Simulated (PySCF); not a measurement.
C4H12F2In2, singlet, geometry from GFN2-xTB (such geometries of metal compounds can be far from the true shape) (all electrons, no relativity); PySCF with M062X/STO-3G.

The PySCF input:
```python
from pyscf import gto, scf, dft

mol = gto.M(
    atom='''
In    1.79035788    0.02237024    0.00445759
In   -1.79104064   -0.02226918   -0.00484948
F    -0.02193029    1.43187492   -0.00111570
C     2.17217917    0.03597530    2.19858615
H     1.95626917   -0.96025016    2.57440356
H     1.48250899    0.76045410    2.62248866
H     3.20046094    0.31195109    2.41309756
C     2.17228352    0.01943389   -2.18983327
H     1.94302895   -0.97601828   -2.55982747
H     3.20421780    0.28028559   -2.40597769
H     1.49241008    0.75052734   -2.61828776
F     0.02157784   -1.43220082    0.00920110
C    -2.18397956   -0.02045152    2.18739551
H    -3.20134597   -0.33560686    2.40053689
H    -2.01096435    0.98841742    2.55161055
H    -1.46755351   -0.71068089    2.62405194
C    -2.15680620   -0.03527045   -2.20189864
H    -1.45667753   -0.75230007   -2.62148869
H    -1.94713002    0.96368677   -2.57416410
H    -3.18065827   -0.32060784   -2.42550740
''',
    basis='sto-3g',
    verbose=5,
)

mf = dft.UKS(mol)
mf.xc = 'm062x'
mf.kernel()
```

The log (banner, timings and long lists left out):

```
PySCF version 2.14.0

[INPUT] verbose = 5
[INPUT] max_memory = 4000
[INPUT] num. atoms = 20
[INPUT] num. electrons = 152
[INPUT] charge = 0
[INPUT] spin (= nelec alpha-beta = 2S) = 0
[INPUT] symmetry False subgroup None
[INPUT] Mole.unit = angstrom
[INPUT] Symbol           X                Y                Z      unit          X                Y                Z       unit  Magmom
[...]
[INPUT] ---------------- BASIS SET ----------------
[INPUT] l, kappa, [nprim/nctr], expnt,             c_1 c_2 ...
[INPUT] H
[...]
                                0.62391373        0.53532814
                                0.1688554         0.44463454
[INPUT] C
[...]
                                13.045096         0.53532814
                                3.5305122         0.44463454
[...]
                                0.6834831         0.39951283
                                0.2222899         0.70011547
[...]
                                0.6834831         0.60768372
                                0.2222899         0.39195739
[INPUT] In
[...]
                                939.5770707       0.5353281423
                                254.2862231       0.4446345422
[...]
                                105.1120716       0.3995128261
                                34.18570799       0.7001154689
[...]
                                17.07428044       0.2175436044
                                6.587788204       0.9166769611
[...]
                                1.965878882       0.0576109534
                                0.8653847237      1.115578745
[...]
                                0.3052530187      -0.1972567438
                                0.1348356264      1.375495512
[...]
                                105.1120716       0.6076837186
                                34.18570799       0.3919573931
[...]
                                17.07428044       0.5777664691
                                6.587788204       0.4846460366
[...]
                                1.965878882       0.5852047641
                                0.8653847237      0.543944204
[...]
                                0.3052530187      0.629032369
                                0.1348356264      0.6662832743
[...]
                                17.07428044       0.6555473627
                                6.587788204       0.286573259
[...]
                                1.965878882       0.6686785577
                                0.8653847237      0.3052468245
[...]
 -3.53993535e-01 -3.52603370e-01 -3.52342266e-01 -3.40319525e-01
 -2.83643876e-01 -2.80053886e-01 -2.51962453e-01 -2.46607554e-01
 -2.39178850e-01 -2.37858568e-01 -2.19854498e-01 -2.18851909e-01
  1.55680151e-01  1.79291010e-01  1.81566782e-01  2.23648978e-01
  2.23923531e-01  3.25387954e-01  4.43072045e-01  4.70675616e-01
  5.69050802e-01  5.70492208e-01  5.73173277e-01  5.73791278e-01
  5.74548941e-01  5.74950821e-01  5.79588114e-01  5.82691587e-01
  5.82917261e-01  5.83633625e-01  5.92123407e-01  5.92495677e-01]
  beta  mo_energy =
[-9.80309850e+02 -9.80309695e+02 -1.43185452e+02 -1.43185150e+02
 -1.35904207e+02 -1.35904054e+02 -1.35903849e+02 -1.35903694e+02
 -1.35903543e+02 -1.35903388e+02 -2.62832855e+01 -2.62824129e+01
 -2.48182575e+01 -2.48179900e+01 -2.36153161e+01 -2.36151657e+01
 -2.36141712e+01 -2.36137057e+01 -2.36115911e+01 -2.36113689e+01
 -1.58966494e+01 -1.58965633e+01 -1.58965038e+01 -1.58964172e+01
 -1.58938261e+01 -1.58936820e+01 -1.58927563e+01 -1.58926078e+01
 -1.58914955e+01 -1.58913499e+01 -1.03126205e+01 -1.03125262e+01
 -1.03124050e+01 -1.03123242e+01 -3.74773853e+00 -3.74756809e+00
 -2.67341709e+00 -2.67330564e+00 -2.66989252e+00 -2.66977126e+00
 -2.66239291e+00 -2.66227169e+00 -1.11670555e+00 -1.10649913e+00
 -7.10211552e-01 -7.08795325e-01 -7.05999789e-01 -7.04071786e-01
 -4.17546799e-01 -4.16925764e-01 -4.16180291e-01 -4.15201370e-01
 -4.12621250e-01 -4.12430776e-01 -4.12094720e-01 -4.11927645e-01
 -3.72947117e-01 -3.72862735e-01 -3.71812630e-01 -3.69055017e-01
 -3.68107813e-01 -3.66863044e-01 -3.60873749e-01 -3.54261912e-01
 -3.53993598e-01 -3.52603404e-01 -3.52342299e-01 -3.40319462e-01
 -2.83644132e-01 -2.80054138e-01 -2.51962537e-01 -2.46607513e-01
 -2.39179728e-01 -2.37858871e-01 -2.19854703e-01 -2.18852596e-01
  1.55681221e-01  1.79291286e-01  1.81567265e-01  2.23649384e-01
  2.23924262e-01  3.25388217e-01  4.43072073e-01  4.70675665e-01
  5.69050517e-01  5.70491944e-01  5.73172998e-01  5.73791004e-01
  5.74548696e-01  5.74950546e-01  5.79587839e-01  5.82691343e-01
  5.82916998e-01  5.83633420e-01  5.92123223e-01  5.92495497e-01]
multiplicity <S^2> = 7.9126039e-11  2S+1 = 1
nelec by numeric integration = [76.0000267 76.0000267]
E1 = -19345.397879758402  E2 = 6061.119967359483  Ecoul = 6422.243823557469  Exc = -361.123856197986
Extra cycle  E= -11724.7324478362  delta_E= 3.64e-11  |g|= 3.33e-06  |ddm|= 1.29e-05
converged SCF energy = -11724.7324478362  <S^2> = 7.9126039e-11  2S+1 = 1
```
